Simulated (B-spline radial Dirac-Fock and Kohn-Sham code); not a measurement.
**X-ray lines that fill the 3d3/2 vacancy in Pa²⁺**

System: protactinium as Pa²⁺, [Rn] 5f2 6d1.

These are calculated numbers from an atomic code on a B-spline grid; the model is independent-particle radiative and Coulomb Auger rates from relativistic LDA hole-state orbitals, with Dirac-Fock energies.

| line | multipole | energy (eV) | rate (s⁻¹) | share (%) |
| --- | --- | --- | --- | --- |
| Mζ2 (M4-N2) | E1 | 2381.2 | 9.98e+12 | 3.95 |
| M4-N3 | E1 | 2598.3 | 8.98e+11 | 0.355 |
| Mβ (M4-N6) | E1 | 3242.8 | 2.36e+14 | 93.4 |
| M4-O2 | E1 | 3362.3 | 2.27e+12 | 0.899 |
| M4-O3 | E1 | 3412.2 | 2.06e+11 | 0.0814 |
| M4-P2 | E1 | 3583.1 | 4.08e+11 | 0.161 |
| M4-O6 | E1 | 3610.3 | 2.87e+12 | 1.14 |

The listed lines hold 100.0 % of the radiative rate. The radiative width is 0.167 eV in the length form and 0.168 eV in the velocity form; the two differ because the transition energies are not eigenvalue differences of the potential that gave the orbitals.
